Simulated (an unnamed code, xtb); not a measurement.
# CHFOSe: which of two isomers lies lower

Structure I is `OC(F)=[Se]`, a singlet and structure II is `O=C[Se]F`, a singlet. Both are isolated molecules in the gas phase, relaxed with B3LYP/6-31G*; the shapes shown needn't be the lowest conformers.

I (Å):

```xyz
5

C     1.2986    1.6270   -0.3268
F     1.5326    2.7904    0.2445
O     0.7084    0.8431    0.5586
Se    1.7315    1.2421   -2.0152
H     0.5390   -0.0150    0.1277
```

II (Å):

```xyz
5

C     1.0407    0.1734   -1.2104
F     1.9523   -1.7596   -2.8996
O     0.7717    0.8365   -0.2495
Se    2.0160   -1.5164   -1.1381
H     0.7872    0.4047   -2.2644
```

Runs give these differences E(II) − E(I): GFN2-xTB +0.083 eV; HF/STO-3G +1.146 eV (at GFN2-xTB geometries); r2SCAN-D4/def2-SVP +0.850 eV (at GFN2-xTB geometries).

Task: Estimate E(II) − E(I) at the level CCSD(T)/def2-TZVPP.

Result: Calculated at CCSD(T)/def2-TZVPP: E(II) − E(I) = +0.618 eV, so structure I lies lower.

Level by level:

| level | geometry | E(II) − E(I) (eV) | departure from the last row (eV) | job, with rough time for the two |
| --- | --- | --- | --- | --- |
| GFN2-xTB | GFN2-xTB | +0.083 | −0.535 | optimisation |
| HF/STO-3G | GFN2-xTB | +1.146 | +0.528 | single point, 0.44 s |
| r2SCAN-D4/def2-SVP | GFN2-xTB | +0.850 | +0.232 | single point, 3.9 s |
| B3LYP/6-31G* | B3LYP/6-31G* | +0.543 | −0.075 | optimisation, 35 s |
| HF/def2-TZVPP | B3LYP/6-31G* | +0.647 | +0.029 | part of the CCSD(T) run |
| MP2/def2-TZVPP | B3LYP/6-31G* | +0.698 | +0.080 | part of the CCSD(T) run |
| CCSD(T)/def2-TZVPP | B3LYP/6-31G* | +0.618 |  | single point, 2.2 min |

As drawn, II has 1 C=O, 1 C–Se, 1 F–Se, 1 C–H in place of 1 C–O, 1 C–F, 1 C=Se, 1 O–H.

The levels shown agree on the order. The largest departure from CCSD(T)/def2-TZVPP is that of GFN2-xTB, 0.535 eV.

With harmonic frequencies from B3LYP/6-31G* (ideal gas, rigid rotor, one conformer each, 298.15 K, 1 atm): the zero-point term adds −0.080 eV; ΔH is +0.560 and ΔG +0.515 eV.

The correlated steps freeze 12 core orbitals; the filled d shell of Se is correlated, in a basis made for valence electrons. Codes used: unnamed code, xtb 6.7.1; the last row on 1 thread of Arm Neoverse V1 on a shared host.
